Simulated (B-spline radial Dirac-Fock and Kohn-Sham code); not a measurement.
Characteristic X-ray lines: Cm⁺

System: Cm⁺, [Rn] 5f8 7s1 (an excited configuration).

Model: Dirac-Fock ΔSCF + Breit + QED. Program: an atomic code on a B-spline grid. A line energy is the difference of two single-hole energies; the list is a selection of electric-dipole transitions between resolved j subshells. Correlation energy is missing from these numbers.

```
 line  energy (keV)  wavelength (Å)
 Kβ2'       127.017        0.097612
Kβ2''       126.721        0.097840
  Kβ1       123.383         0.10049
  Kβ3       122.283         0.10139
  Kα1       109.260         0.11348
  Kα2       104.578         0.11856
  Lγ4        24.290         0.51044
  Lγ6        23.522         0.52709
  Lγ3        23.319         0.53169
  Lγ2        23.023         0.53852
  Lγ1        22.728         0.54551
  Lγ5        21.961         0.56456
```

Values without a named source are computed, but for edge energies of neutral atoms, which are taken from tables.
